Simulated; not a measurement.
One change: `C#[C][AlH][F]` becomes `C#CBF`.

PBE0-D4/def2-TZVP geometries, multiplicity 1.

```json
{"property": "size of the dipole moment (ωB97M-V/def2-TZVPP) / D", "`C#[C][AlH][F]`": "1.77"}
{"property": "HOMO energy (PBE0/def2-TZVPP) / eV", "`C#[C][AlH][F]`": "-8.53"}
{"property": "HOMO–LUMO gap (ωB97M-V/def2-TZVPP) / eV", "`C#[C][AlH][F]`": "10.95"}
{"property": "HOMO energy (PBE/def2-TZVPP) / eV", "`C#[C][AlH][F]`": "-7.31"}
{"property": "ideal-gas entropy at 298 K and 1 bar (rigid rotor, harmonic PBE0-D4/def2-TZVP) / J/(mol·K)", "`C#[C][AlH][F]`": "303"}
{"property": "LUMO energy (ωB97M-V/def2-TZVPP) / eV", "`C#[C][AlH][F]`": "0.15"}
```

(1) Give the same properties after the change, and the shifts. (Estimate.)

Results:

(1) The calculation gave: 
```
                                                                                  property  `C#CBF`  shift
                                        size of the dipole moment (ωB97M-V/def2-TZVPP) / D     1.54  -0.23
                                                        HOMO energy (PBE0/def2-TZVPP) / eV    -8.63  -0.10
                                                   HOMO–LUMO gap (ωB97M-V/def2-TZVPP) / eV    11.10   0.15
                                                         HOMO energy (PBE/def2-TZVPP) / eV    -7.38  -0.07
ideal-gas entropy at 298 K and 1 bar (rigid rotor, harmonic PBE0-D4/def2-TZVP) / J/(mol·K)      280    -23
                                                     LUMO energy (ωB97M-V/def2-TZVPP) / eV     0.20   0.05
```

With PBE0 the HOMO falls by 0.10 eV and the LUMO falls by 0.31 eV, so the gap narrows by about 0.21 eV. PBE moves the HOMO by -0.07 eV and ωB97M-V by -0.11 eV. Dipoles are sizes alone; their direction can turn.

Positive LUMOs are unbound, so they and the gaps depend on the basis.

Wall-clock times of runs on species here (6 atoms): PBE0-D4/def2-TZVPP single point (2 runs), 1.3 to 1.8 s each; B97M-V/def2-TZVPP single point (2 runs), 3.6 to 6.5 s each; wB97M-V/def2-TZVPP single point (2 runs), 4.1 to 8 s each; PBE0-D4/def2-TZVP relaxation (2 runs), 8.5 to 14 s each; PBE0-D4/def2-TZVP vibrational analysis (2 runs), 37 to 58 s each. They ran on 2 threads (processor not recorded). The program was a development build.
